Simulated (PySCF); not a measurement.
Isomers of C7H16N2Si.

All values: PBE0/pcSseg-1 (PySCF) at PBE0-D3(BJ)/def2-SVP geometries, gas phase, one conformer each.

(1) Rank by dipole moment, lowest first.
A. `[CH3:1][CH:2]([CH3:3])[C:4]1=[N:5][N:6]([SiH3:7])[CH2:8][C@@H:9]1[CH3:10]` with C1–C2–C4–N5 -52°, C4–N5–N6–Si7 -172°, N5–N6–C8–C9 20°, N6–C8–C9–C10 100°, C2–C4–C9–C8 -171°
B. `[CH2:1]=[CH:2][CH2:3][N:4]([SiH3:5])[N:6]1[CH2:7][CH2:8][CH2:9][CH2:10]1` with C1–C2–C3–N4 115°, C2–C3–N4–Si5 95°, C3–N4–N6–C7 -119°, N4–N6–C7–C8 -166°, N6–C7–C8–C9 4°, C7–C8–C9–C10 20°, C8–C9–C10–N6 -37°
C. `[CH3:1][C@H:2]1[CH2:3][CH2:4][N:5]([SiH3:6])[N:7]1[CH:8]1[CH2:9][CH2:10]1` with N5–N7–C8–C9 156°, C1–C2–C3–C4 93°, C2–C3–C4–N5 7°, C3–C4–N5–Si6 -138°, C4–N5–N7–C8 88°
D. `[CH3:1][CH:2]([CH3:3])[C:4]1=[N:5][N:6]([CH3:7])[CH2:8][C@H:9]1[SiH3:10]` with C1–C2–C4–N5 0°, C4–N5–N6–C7 154°, N5–N6–C8–C9 -30°, N6–C8–C9–Si10 -90°, C2–C4–C9–C8 166°

(2) Rank by the lowest IAO charge on any atom, lowest value first.
A. `[CH2:1]1[CH2:2][CH2:3][CH:4]([SiH:5]2[NH:6][CH2:7][CH2:8][NH:9]2)[CH2:10]1` with C3–C4–Si5–N6 172°, C10–C1–C2–C3 -1°, C1–C2–C3–C4 -24°, C2–C3–C4–Si5 163°, C4–Si5–N6–C7 -134°
B. `[CH2:1]=[CH:2][CH2:3][N:4](/[N:5]=[CH:6]\[CH3:7])[SiH:8]([CH3:9])[CH3:10]` with C1–C2–C3–N4 -135°, C2–C3–N4–N5 -65°, C3–N4–N5–C6 -158°, C3–N4–Si8–C9 -33°
C. `[CH3:1][CH:2]([CH3:3])[C:4]1=[N:5][N:6]([CH3:7])[CH2:8][C@H:9]1[SiH3:10]` with C1–C2–C4–N5 0°, C4–N5–N6–C7 154°, N5–N6–C8–C9 -30°, N6–C8–C9–Si10 -90°, C2–C4–C9–C8 166°
D. `[CH3:1][C@H:2]1[CH2:3][CH2:4][N:5]([SiH3:6])[N:7]1[CH:8]1[CH2:9][CH2:10]1` with N5–N7–C8–C9 156°, C1–C2–C3–C4 93°, C2–C3–C4–N5 7°, C3–C4–N5–Si6 -138°, C4–N5–N7–C8 88°

(3) Rank by HOMO–LUMO gap, lowest first.
A. `[CH2:1]=[CH:2][CH2:3][N:4]([SiH3:5])[N:6]1[CH2:7][CH2:8][CH2:9][CH2:10]1` with C1–C2–C3–N4 115°, C2–C3–N4–Si5 95°, C3–N4–N6–C7 -119°, N4–N6–C7–C8 -166°, N6–C7–C8–C9 4°, C7–C8–C9–C10 20°, C8–C9–C10–N6 -37°
B. `[CH2:1]=[CH:2][CH2:3][N:4](/[N:5]=[CH:6]\[CH3:7])[SiH:8]([CH3:9])[CH3:10]` with C1–C2–C3–N4 -135°, C2–C3–N4–N5 -65°, C3–N4–N5–C6 -158°, C3–N4–Si8–C9 -33°
C. `[CH2:1]1[CH2:2][CH2:3][CH:4]([SiH:5]2[NH:6][CH2:7][CH2:8][NH:9]2)[CH2:10]1` with C3–C4–Si5–N6 172°, C10–C1–C2–C3 -1°, C1–C2–C3–C4 -24°, C2–C3–C4–Si5 163°, C4–Si5–N6–C7 -134°
D. `[CH3:1][C@H:2]1[CH2:3][CH2:4][N:5]([SiH3:6])[N:7]1[CH:8]1[CH2:9][CH2:10]1` with N5–N7–C8–C9 156°, C1–C2–C3–C4 93°, C2–C3–C4–N5 7°, C3–C4–N5–Si6 -138°, C4–N5–N7–C8 88°

## Answers

(1) B (0.80 D), D (1.72 D), C (1.91 D), A (2.30 D).

(2) B (-0.724 e), A (-0.687 e), D (-0.446 e), C (-0.405 e).

(3) B (6.07 eV), A (6.35 eV), D (6.97 eV), C (7.52 eV).

All values together:

| SMILES | μ (D) | HOMO (eV) | LUMO (eV) | lowest IAO charge (e) | highest IAO charge (e) | lowest Hirshfeld charge (e) | highest Hirshfeld charge (e) |
| --- | --- | --- | --- | --- | --- | --- | --- |
| CC(C)C1=NN(C)C[C@H]1[SiH3] | 1.72 | -5.74 | 0.21 | -0.405 (C) | +0.570 (Si) | -0.119 (C) | +0.301 (Si) |
| C=CCN(/N=C\C)[SiH](C)C | 1.75 | -5.79 | 0.27 | -0.724 (C) | +1.011 (Si) | -0.217 (C) | +0.397 (Si) |
| C[C@H]1CCN([SiH3])N1C1CC1 | 1.91 | -6.02 | 0.95 | -0.446 (N) | +0.731 (Si) | -0.141 (N) | +0.329 (Si) |
| C1CCC([SiH]2NCCN2)C1 | 0.75 | -6.33 | 1.19 | -0.687 (N) | +1.122 (Si) | -0.255 (N) | +0.405 (Si) |
| C=CCN([SiH3])N1CCCC1 | 0.80 | -6.13 | 0.22 | -0.414 (N) | +0.673 (Si) | -0.128 (N) | +0.325 (Si) |
| CC(C)C1=NN([SiH3])C[C@@H]1C | 2.30 | -5.83 | 0.23 | -0.409 (C) | +0.734 (Si) | -0.126 (N) | +0.339 (Si) |

Conformers: `[CH3:1][CH:2]([CH3:3])[C:4]1=[N:5][N:6]([CH3:7])[CH2:8][C@H:9]1[SiH3:10]` with C1–C2–C4–N5 0°, C4–N5–N6–C7 154°, N5–N6–C8–C9 -30°, N6–C8–C9–Si10 -90°, C2–C4–C9–C8 166°; `[CH2:1]=[CH:2][CH2:3][N:4](/[N:5]=[CH:6]\[CH3:7])[SiH:8]([CH3:9])[CH3:10]` with C1–C2–C3–N4 -135°, C2–C3–N4–N5 -65°, C3–N4–N5–C6 -158°, C3–N4–Si8–C9 -33°; `[CH3:1][C@H:2]1[CH2:3][CH2:4][N:5]([SiH3:6])[N:7]1[CH:8]1[CH2:9][CH2:10]1` with N5–N7–C8–C9 156°, C1–C2–C3–C4 93°, C2–C3–C4–N5 7°, C3–C4–N5–Si6 -138°, C4–N5–N7–C8 88°; `[CH2:1]1[CH2:2][CH2:3][CH:4]([SiH:5]2[NH:6][CH2:7][CH2:8][NH:9]2)[CH2:10]1` with C3–C4–Si5–N6 172°, C10–C1–C2–C3 -1°, C1–C2–C3–C4 -24°, C2–C3–C4–Si5 163°, C4–Si5–N6–C7 -134°; `[CH2:1]=[CH:2][CH2:3][N:4]([SiH3:5])[N:6]1[CH2:7][CH2:8][CH2:9][CH2:10]1` with C1–C2–C3–N4 115°, C2–C3–N4–Si5 95°, C3–N4–N6–C7 -119°, N4–N6–C7–C8 -166°, N6–C7–C8–C9 4°, C7–C8–C9–C10 20°, C8–C9–C10–N6 -37°; `[CH3:1][CH:2]([CH3:3])[C:4]1=[N:5][N:6]([SiH3:7])[CH2:8][C@@H:9]1[CH3:10]` with C1–C2–C4–N5 -52°, C4–N5–N6–Si7 -172°, N5–N6–C8–C9 20°, N6–C8–C9–C10 100°, C2–C4–C9–C8 -171°.

Timing: 6 timed runs behind this (PBE0/pcSseg-1 NMR shielding; inputs of 26 atoms) needed 64 s to 2 min of wall time each (median 72 s), on one thread of various Arm Neoverse and Intel Xeon processors. The hosts were shared with other jobs.
